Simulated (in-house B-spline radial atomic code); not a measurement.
## RPBE excitations of Db⁵⁺

Method: RPBE. Computed with an all-electron radial atomic-structure program (B-spline basis): linear response of the closed shell [Rn] 5f14 with the functional's adiabatic kernel; scalar-relativistic (spin-free one-electron X2C), finite nucleus, no spin-orbit coupling, no double excitations, S, P, D and F terms only; shells from n = 4 respond. Only terms of natural parity with L up to 3 were computed.

Spin-orbit coupling is strong here, so these LS terms don't match observed levels.

Command:
```bash
python run_td.py task.json out
```
Settings (radii: box in bohr, nucleus in fm):
```
Z                        105
electrons                100
configuration            [Rn] 5f14
hamiltonian              x2c
method                   rpbe,pbe
box_radius               16.35
rms_radius               5.95995
intervals                69
```

Time taken, with all properties: 3.7 s on 1 thread of AMD EPYC 9R45 96-Core Processor (Zen 5), on a shared host.

The lowest states, in the order of their Tamm-Dancoff energies; the method's threshold (minus the highest occupied level) is 76.35 eV. Labels give the largest channel, * marks a mixed state, and oscillator strengths are full-response dipole values. Semilocal kernels can invert the small singlet-triplet splittings of Rydberg terms. Energies in eV:

```
     state  full response  Tamm-Dancoff  oscillator strength
5f → 6d 3P         26.171        26.222                    -
5f → 6d 3F              ?             ?                    -
5f → 6d 1F         27.270        27.282                    -
5f → 7s 3F         28.665        28.670                    -
5f → 7s 1F              ?             ?                    -
5f → 6d 1P         28.769        29.032                 0.32
6p → 6d 3P          38.53         38.60                    -
6p → 6d 3F          38.90         38.96                    -
5f → 7p 3D          40.24         40.24                    -
5f → 7p 1D          40.60         40.62                    -
6p → 6d 1F          40.64         40.68                    -
6p → 7s 3P          41.61         41.61                    -
6p → 7s 1P          41.99         42.05                0.106
6p → 6d 1P          45.61         46.61                  5.3
5f → 6f 3S          51.45         51.46                    -
5f → 6f 3D          51.77         51.77                    -
```

Q: Where does 5f → 6d 3F lie?

A: At 26.573 eV in full response, 26.598 eV in Tamm-Dancoff.

Q: Where does 5f → 7s 1F lie?

A: At 28.865 eV in full response, 28.869 eV in Tamm-Dancoff.

Q: How large is the singlet-triplet splitting of 5f → 6d (F terms) in Tamm-Dancoff?

A: 0.685 eV, from the unrounded values.

Q: What polarisabilities and dispersion coefficient does the method give?

A: Dipole 3.589 bohr³, quadrupole 5.172 bohr⁵, C6 21.39 hartree·bohr⁶ for two such species.
